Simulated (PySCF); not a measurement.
B(Me)2(OH)(NH3) (C2H10BNO), SMILES CB(O)C.N (of its parts, which are bonded in the computed structure), neutral, multiplicity 1. Atoms are numbered in the order given.

```xyz
15

B     -0.1498     0.0411     0.0857
C     -0.0741     1.6456    -0.0679
H      0.9176     2.0767     0.1584
H     -0.7864     2.1114     0.6329
H     -0.3675     1.9858    -1.0775
C      0.3151    -0.5518     1.5167
H      1.3218    -0.2203     1.8263
H      0.3127    -1.6586     1.5567
H     -0.3754    -0.2082     2.3056
O     -1.3723    -0.5009    -0.4460
H     -1.6738    -1.2437     0.0810
N      1.0255    -0.5250    -1.0291
H      1.0892    -1.5430    -1.0038
H      1.9535    -0.1337    -0.8684
H      0.7113    -0.2532    -1.9613
```
Charge 0, spin multiplicity 1.

Coordinates come from a PBE0-D3(BJ)/def2-SVP optimisation. The structure was generated by enumeration; whether it is a known compound was not checked. One conformer was computed; it need not be the lowest.

Computed with r2SCAN/def2-TZVP run with PySCF.

ESP charges are fitted to the potential on shells at 1.4 to 2.0 van der Waals radii. Atomic charges (e):

```json
[
 {"atom": "B1", "meta-Löwdin": "0.25", "IAO": "0.33", "ESP fit": "1.11", "Löwdin": "-1.11"},
 {"atom": "C2", "meta-Löwdin": "-0.48", "IAO": "-0.59", "ESP fit": "-0.76", "Löwdin": "-0.29"},
 {"atom": "H3", "meta-Löwdin": "0.09", "IAO": "0.12", "ESP fit": "0.11", "Löwdin": "0.12"},
 {"atom": "H4", "meta-Löwdin": "0.12", "IAO": "0.15", "ESP fit": "0.13", "Löwdin": "0.14"},
 {"atom": "H5", "meta-Löwdin": "0.09", "IAO": "0.12", "ESP fit": "0.14", "Löwdin": "0.13"},
 {"atom": "C6", "meta-Löwdin": "-0.49", "IAO": "-0.60", "ESP fit": "-0.75", "Löwdin": "-0.30"},
 {"atom": "H7", "meta-Löwdin": "0.10", "IAO": "0.13", "ESP fit": "0.13", "Löwdin": "0.13"},
 {"atom": "H8", "meta-Löwdin": "0.08", "IAO": "0.11", "ESP fit": "0.10", "Löwdin": "0.12"},
 {"atom": "H9", "meta-Löwdin": "0.12", "IAO": "0.15", "ESP fit": "0.12", "Löwdin": "0.14"},
 {"atom": "O10", "meta-Löwdin": "-0.62", "IAO": "-0.66", "ESP fit": "-0.87", "Löwdin": "0.07"},
 {"atom": "H11", "meta-Löwdin": "0.33", "IAO": "0.35", "ESP fit": "0.38", "Löwdin": "0.18"},
 {"atom": "N12", "meta-Löwdin": "-0.36", "IAO": "-0.48", "ESP fit": "-0.95", "Löwdin": "0.11"},
 {"atom": "H13", "meta-Löwdin": "0.25", "IAO": "0.29", "ESP fit": "0.36", "Löwdin": "0.18"},
 {"atom": "H14", "meta-Löwdin": "0.26", "IAO": "0.29", "ESP fit": "0.37", "Löwdin": "0.18"},
 {"atom": "H15", "meta-Löwdin": "0.26", "IAO": "0.30", "ESP fit": "0.38", "Löwdin": "0.19"}
]
```

Computed Mayer and Wiberg (Löwdin basis) orders of the bonds:
```csv
bond,Mayer,Wiberg
B1–C2,0.98,1.23
C2–H3,0.96,0.89
C2–H4,0.97,0.87
C2–H5,0.96,0.88
B1–C6,0.99,1.23
C6–H7,0.96,0.88
C6–H8,0.96,0.88
C6–H9,0.97,0.87
B1–O10,1.23,1.74
O10–H11,0.90,0.99
B1–N12,0.52,0.93
N12–H13,0.92,0.92
N12–H14,0.92,0.92
N12–H15,0.92,0.91
```
